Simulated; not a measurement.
Results of a calculation; reference values are marked as such.
All-electron atom: Ba11+ in [Kr] 4d9. Level of theory: scalar-relativistic Kohn-Sham, exchange-only LDA, spin-polarised, spherical densities, finite nucleus; open shells are filled with parallel spins first (spin-orbit coupling, left out, can overturn this in heavy ions); Fermi nuclear charge, rms radius 4.8378 fm (a radial shooting solver on a logarithmic mesh with Libxc functionals).

Local quantities along the radius. ELF = 1/(1 + alpha^2) is the electron localisation function; alpha = (tau - tau_W)/tau_unif compares the Pauli kinetic energy density with that of the uniform gas (summed over spins); r v_xc is r times the local exchange-correlation potential of spin up (hartree bohr). tau is taken from the large components.

| r (bohr) | ELF | alpha | r v_xc |
|---|---|---|---|
| 0.001029 | 0.999 | 0.02377 | -0.05825 |
| 0.001179 | 0.999 | 0.02382 | -0.06584 |
| 0.00134 | 0.999 | 0.02400 | -0.07383 |
| 0.001535 | 0.999 | 0.02433 | -0.08331 |
| 0.001759 | 0.999 | 0.02484 | -0.09391 |
| 0.002015 | 0.999 | 0.02555 | -0.1057 |
| 0.00229 | 0.999 | 0.02644 | -0.1180 |
| 0.002624 | 0.999 | 0.02765 | -0.1325 |
| 0.003006 | 0.999 | 0.02920 | -0.1485 |
| 0.003444 | 0.999 | 0.03119 | -0.1660 |
| 0.003946 | 0.999 | 0.03372 | -0.1852 |
| 0.004485 | 0.999 | 0.03673 | -0.2047 |
| 0.005138 | 0.998 | 0.04082 | -0.2271 |
| 0.005886 | 0.998 | 0.04612 | -0.2510 |
| 0.006744 | 0.997 | 0.05310 | -0.2764 |
| 0.007665 | 0.996 | 0.06178 | -0.3013 |
| 0.008781 | 0.995 | 0.07422 | -0.3286 |
| 0.01006 | 0.992 | 0.09147 | -0.3563 |
| 0.01153 | 0.987 | 0.1159 | -0.3838 |
| 0.01321 | 0.978 | 0.1514 | -0.4105 |
| 0.01501 | 0.961 | 0.2003 | -0.4342 |
| 0.0172 | 0.928 | 0.2778 | -0.4573 |
| 0.0197 | 0.865 | 0.3953 | -0.4778 |
| 0.02257 | 0.755 | 0.5702 | -0.4956 |
| 0.02565 | 0.611 | 0.7983 | -0.5108 |
| 0.02939 | 0.456 | 1.091 | -0.5273 |
| 0.03367 | 0.353 | 1.354 | -0.5475 |
| 0.03858 | 0.321 | 1.453 | -0.5755 |
| 0.0442 | 0.362 | 1.327 | -0.6141 |
| 0.05023 | 0.459 | 1.085 | -0.6599 |
| 0.05755 | 0.589 | 0.8350 | -0.7148 |
| 0.06593 | 0.694 | 0.6639 | -0.7699 |
| 0.07554 | 0.745 | 0.5851 | -0.8182 |
| 0.08585 | 0.738 | 0.5958 | -0.8520 |
| 0.09836 | 0.663 | 0.7131 | -0.8734 |
| 0.1127 | 0.519 | 0.9632 | -0.8834 |
| 0.1291 | 0.377 | 1.287 | -0.8939 |
| 0.1479 | 0.330 | 1.423 | -0.9220 |
| 0.1681 | 0.399 | 1.226 | -0.9732 |
| 0.1926 | 0.556 | 0.8942 | -1.045 |
| 0.2207 | 0.695 | 0.6620 | -1.110 |
| 0.2528 | 0.757 | 0.5660 | -1.145 |
| 0.2873 | 0.737 | 0.5981 | -1.137 |
| 0.3292 | 0.588 | 0.8366 | -1.085 |
| 0.3771 | 0.321 | 1.454 | -1.015 |
| 0.4321 | 0.195 | 2.035 | -0.9829 |
| 0.495 | 0.302 | 1.521 | -1.026 |
| 0.5626 | 0.570 | 0.8691 | -1.107 |
| 0.6446 | 0.752 | 0.5738 | -1.176 |
| 0.7385 | 0.794 | 0.5088 | -1.192 |
| 0.8461 | 0.760 | 0.5617 | -1.141 |
| 0.9616 | 0.663 | 0.7129 | -1.040 |
| 1.102 | 0.478 | 1.045 | -0.8891 |
| 1.262 | 0.248 | 1.740 | -0.7138 |
| 1.446 | 0.084 | 3.297 | -0.5353 |
| 1.657 | 0.019 | 7.181 | -0.3721 |
| 1.883 | 0.003 | 17.24 | -0.2445 |
| 2.157 | 0.000 | 52.06 | -0.1424 |
| 2.472 | 0.000 | 194.1 | -0.07421 |
| 2.832 | 0.000 | 927.1 | -0.03401 |

On this mesh the ELF has minima near r = 0.039, 0.15, 0.43 bohr, which separate the shells, and maxima near 0.0010 (1.00), 0.076 (0.74), 0.25 (0.76), 0.74 (0.79).

Self-consistent cycle (total energy in hartree, residual of the potential): 1: -8046.651732, 3e+01; 2: -8075.089610, 2e+01; 3: -8089.445872, 8e-01; 4: -8089.551925, 4e-01; 5: -8089.537122, 7e-02; 6: -8089.537114, 1e-02; 7: -8089.537217, 2e-03; 8: -8089.537231, 3e-05; 9: -8089.537232, 1e-05; 10: -8089.537232, 6e-06; 11: -8089.537232, 5e-06; 12: -8089.537232, 1e-07; 13: -8089.537232, 1e-08; 14: -8089.537232, 6e-09.

Run time: the calculation behind this took 0.23 s (wall time) on one thread of Arm Neoverse N1. The host was shared with other jobs, which can slow a run.
